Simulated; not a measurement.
Pulling on the C1–I2 bond in CH3I (SMILES CI) (multiplicity 1 held, fragments rigid). Energies count from the point at 2.156 Å.
Geometry at that point (charge 0, multiplicity 1):
| atom | x (Å) | y (Å) | z (Å) |
|---|---|---|---|
| C | -1.8269 | -0.0363 | -0.0411 |
| I | 0.3286 | 0.0065 | 0.0074 |
| H | -2.1203 | -0.8439 | -0.7016 |
| H | -2.1705 | -0.2081 | 0.9724 |
| H | -2.1618 | 0.9240 | -0.4159 |

Restricted levels (R-, RO-) in cc, def2 and unpolarised 6-31G sets keep to the state of the molecule at rest. Active spaces are followed from a long bond inwards. Levels need not reach the same state.

Frozen-core correlation. Filled d and f shells under p-block atoms count as core.

The values were computed with an electronic-structure code (Gaussian orbitals). Values without a source in brackets are computed. In def2 rows elements past Kr take small-core potentials, without spin–orbit coupling.

R-PBE/def2-TZVPP gives 3.984 eV for the energy at R = 6.901 Å.

Predict the shift from PBE, with its sign, for: R-r2SCAN/def2-TZVPP, R-wB97X-V/def2-TZVPP, R-MP2/def2-TZVPP, R-CCSD(T)/def2-TZVPP, SC-NEVPT2 on CASSCF(6,4)/def2-TZVPP, FIC-MRCISD+Q on CASSCF(6,4)/def2-TZVPP.

R-r2SCAN/def2-TZVPP 0.288; R-wB97X-V/def2-TZVPP 2.172; R-MP2/def2-TZVPP -0.570; R-CCSD(T)/def2-TZVPP -3.455; SC-NEVPT2 on CASSCF(6,4)/def2-TZVPP -0.983; FIC-MRCISD+Q on CASSCF(6,4)/def2-TZVPP -1.109 eV. 2 of 6 lie above PBE; the widest gap is to R-CCSD(T)/def2-TZVPP. At this separation restricted CCSD(T) has turned over and lies far below the two multireference levels, which is a failure of the method on a closed-shell reference and not the bond's true energy.

Doubts at one or more of the structures used: a restricted determinant that unrestricted orbitals would lower (R-PBE/def2-TZVPP, R-r2SCAN/def2-TZVPP, R-wB97X-V/def2-TZVPP, R-MP2/def2-TZVPP, R-CCSD(T)/def2-TZVPP); other coupled-cluster roots lie near (R-CCSD(T)/def2-TZVPP); T1 above 0.05 (R-CCSD(T)/def2-TZVPP); active orbitals that take no part (SC-NEVPT2 on CASSCF(6,4)/def2-TZVPP, FIC-MRCISD+Q on CASSCF(6,4)/def2-TZVPP).

The program is a code for electronic structure.
